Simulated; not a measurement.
All-electron atom: Cf V in [Hg] 5f8 6p5 7p1 (not the ground configuration). Method: scalar-relativistic Kohn-Sham, AM05, spin-polarised, spherical densities, finite nucleus; open shells are filled with parallel spins first (spin-orbit coupling, left out, can overturn this in heavy ions); Fermi nuclear charge, rms radius 5.84 fm (estimated from 0.836 A^(1/3) + 0.57 fm); computed with a radial shooting solver on a logarithmic mesh with Libxc functionals.

X-ray form factor f0, the Fourier transform of the density (f0(0) = 94):

sin(theta)/lambda (1/angstrom),f0 (electrons)
0.05,93.039
0.1,90.444
0.15,86.823
0.2,82.688
0.25,78.345
0.3,73.998
0.4,65.903
0.5,59.097
0.6,53.508
0.8,44.808
1,38.269
1.25,32.002
1.5,26.980
2,19.537

Cost: the calculation behind this took 0.34 s of wall time on one thread (processor not recorded).
